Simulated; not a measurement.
Correlation energies from several functionals, in hartree. Species: Rf2+ [Rn] 5f14 7s2; Cu+ [Ar] 3d10; Ar6+ [Ne] 3s2; Be [He] 2s2; Hs+ [Rn] 5f14 6d5 7s2. All-electron calculation, non-relativistic Kohn-Sham, r2SCAN, spin-polarised, spherical densities, point nucleus; meta-GGA in the generalised Kohn-Sham scheme. Program: a radial shooting solver on a logarithmic mesh with Libxc functionals. Every spin shell is full or empty, so the densities are truly spherical. Functionals are evaluated on that one density, not self-consistently.

PW92: Rf2+ -11.119; Cu+ -2.5158; Ar6+ -1.0820; Be -0.22430; Hs+ -11.619
PZ: Rf2+ -11.134; Cu+ -2.5112; Ar6+ -1.0806; Be -0.22402; Hs+ -11.629
PBEsol: Rf2+ -7.4496; Cu+ -1.5212; Ar6+ -0.54751; Be -0.10472; Hs+ -7.8104
OP (B88): Rf2+ -5.6227; Cu+ -1.3077; Ar6+ -0.51953; Be -0.099813; Hs+ -5.8499
revTPSS: Rf2+ -6.7401; Cu+ -1.3531; Ar6+ -0.47502; Be -0.092748; Hs+ -7.0669
SCAN: Rf2+ -6.7647; Cu+ -1.3414; Ar6+ -0.46720; Be -0.083018; Hs+ -7.0885
r2SCAN: Rf2+ -6.7666; Cu+ -1.3478; Ar6+ -0.47168; Be -0.083186; Hs+ -7.0890
B95: Rf2+ -8.3973; Cu+ -1.5870; Ar6+ -0.58523; Be -0.092969; Hs+ -8.7946

Timing: 5 timed runs behind this took 0.15 to 0.52 s of wall time each (median 0.25 s), on one thread (processor not recorded).
